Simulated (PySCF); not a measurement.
## Ionisation energy of At+ by level of theory

At+ [Xe] 4f14 5d10 6s2 6p4 [6p1/2^2 6p3/2^2, M_J = 2] → At(2+) [Xe] 4f14 5d10 6s2 6p3 [6p1/2^2 6p3/2^1, M_J = 3/2], as a difference of total energies. Computed with PySCF 2.14 in x2c-TZVPall-2c, with the two-component X2C-1e Hamiltonian. Correlated levels: [Kr] 4d10 4f14 frozen; the 24 highest virtual spinors dropped. "Screened" scales the spin-orbit matrix elements by Boettger's factors to mimic the two-electron term; Breit and QED terms are absent.

```
                    method  ionisation energy (eV)
           GHF (spin-free)                  16.518
          GMP2 (spin-free)                  17.409
 GHF (screened spin-orbit)                  16.894
GMP2 (screened spin-orbit)                  17.588
```

The spin-free rows relax to the high-spin LS determinant and lack the spin-orbit shift.

Errors of the correlated levels include the incompleteness of this basis and the frozen core.

The labels give the starting determinants; with spin-orbit coupling the two ends relaxed to ⟨J²⟩ = 6.03, ⟨L²⟩ = 3.07, ⟨S²⟩ = 1.84 and ⟨J²⟩ = 3.77, ⟨L²⟩ = 1.43, ⟨S²⟩ = 2.64.

Q: Which method comes closest to the reference value, and which is furthest?

A: The reference is 17.88 ± 0.02 eV (semi-empirical (NIST evaluation); NIST Atomic Spectra Database, ionization energies). Closest: GMP2 (screened spin-orbit) (error -0.292 eV); furthest: GHF (spin-free) (error -1.362 eV).
